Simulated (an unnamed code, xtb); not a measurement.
Relative energy of two isomers of C4H6BrFO

We compare X, `CC(C)(F)C(=O)Br`, a singlet, with Y, `F[C@]1(Br)CCOC1`, a singlet. Both are isolated molecules in the gas phase, relaxed with B3LYP/def2-SVP; each stands in its lowest conformer found.

**Question.** Estimate E(Y) − E(X) at the level CCSD(T)/def2-SVP + ΔMP2/def2-TZVPP.

**Answer.** Calculated at CCSD(T)/def2-SVP + ΔMP2/def2-TZVPP: E(Y) − E(X) = +14.4 kcal/mol, so structure X lies lower.

How the difference moves with the method:

```
                             level        geometry  E(Y) − E(X) (kcal/mol)  departure from the last row (kcal/mol)  job, with rough time for the two
                    B3LYP/def2-SVP  B3LYP/def2-SVP                     +17.9                                    +3.5                optimisation, 51 s
                       HF/def2-SVP  B3LYP/def2-SVP                     +13.9                                    −0.5           part of the CCSD(T) run
                      MP2/def2-SVP  B3LYP/def2-SVP                     +19.4                                    +5.0           part of the CCSD(T) run
                  CCSD(T)/def2-SVP  B3LYP/def2-SVP                     +18.4                                    +4.0                      single point
CCSD(T)/def2-SVP + ΔMP2/def2-TZVPP  B3LYP/def2-SVP                     +14.4                                                        single point, 32 s
```

As drawn, Y has 2 C–O in place of 1 C=O. Structure X has no ring, Y a 5-membered ring.

None of the levels shown reverses the order. The largest departure from CCSD(T)/def2-SVP + ΔMP2/def2-TZVPP is that of MP2/def2-SVP, 5.0 kcal/mol. A small imaginary or near-zero mode remains, so no thermal terms are given. Levels run at GFN2-xTB geometries aren't shown. The last row adds to CCSD(T) the change of the MP2 difference between the two basis sets, here −4.0 kcal/mol, a large step that makes the value less sure.

The correlated steps freeze 15 core orbitals; the filled d shell of Br is correlated, in a basis made for valence electrons. Codes used: unnamed code, xtb 6.7.1; the last row on 4 threads of AMD EPYC 9R45 96-Core Processor (Zen 5) on a shared host.
